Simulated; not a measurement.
Neutral tennessine inside a hard spherical wall (all orbitals vanish at R), configuration held at [Rn] 5f14 6d10 7s2 7p5 and not refilled when levels cross. Method: scalar-relativistic Kohn-Sham, LDA (Slater exchange, VWN5 correlation), spin-polarised, spherical densities, point nucleus; open shells are filled with parallel spins first (spin-orbit coupling, left out, can overturn this in heavy ions); computed with a radial shooting solver on a logarithmic mesh with Libxc functionals. Eigenvalues in eV for spin up, with the zero of energy where the potential of the charges vanishes at infinity; a dash marks a level that is unbound or too diffuse for the functional's potential to be trusted. A positive occupied level is held by the wall or, in an anion where self-interaction has pushed it up, behind a barrier. The pressure on the wall is -dE/dV.

R (bohr)  E (hartree)  kinetic (hartree)    e(6p)    e(6d)    e(7s)   e(7p)  e(7d, empty)  e(6f, empty)  pressure (GPa)
free      -53158.1579          76107.445  -103.15  -31.282  -25.649  -6.547             -             -               0
20        -53158.1579          76107.449  -103.15  -31.282  -25.649  -6.547         0.696         1.526        < 0.0001
15        -53158.1579          76107.449  -103.15  -31.281  -25.649  -6.547         0.908         2.437        < 0.0001
12        -53158.1579          76107.449  -103.15  -31.280  -25.648  -6.546         1.175         3.410        0.000337
5         -53157.9665          76108.569  -99.792  -28.064  -22.764  -3.448        10.138        13.147            24.4
4         -53157.3680          76111.521  -94.924  -23.548  -18.698   2.275        21.510        20.460             172
3.5       -53156.4418          76115.886  -89.954  -19.024  -14.295   9.179        33.928        27.468             530
3         -53154.1166          76126.496  -81.037  -10.843   -5.388  23.508        57.507        39.817            1900
2         -53125.4197          76241.245  -28.248   46.316   76.034  146.88        223.96        122.30           46300

Timing: 9 timed runs behind this took 0.47 to 0.57 s of wall time each (median 0.49 s), on one thread (processor not recorded).
